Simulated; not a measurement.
Species: Be IV. Configuration: 2p1 (not the ground configuration). Calculated with a radial shooting solver on a logarithmic mesh with Libxc functionals: Dirac Kohn-Sham, BLYP, spin-unpolarised, spherical densities, point nucleus; open shells fill j = l - 1/2 first.

Unscreened Slater integrals over Kohn-Sham orbitals (hartree). Large and small components are both included. Empty in this configuration: 1s1/2.

integral           value
F0(2p1/2,2p1/2)  0.71289
F0(2p1/2,1s1/2)  0.95721
G1(2p1/2,1s1/2)  0.19132
F0(1s1/2,1s1/2)   2.5553

The calculation behind this took 0.05 s of wall time on one thread (processor not recorded).
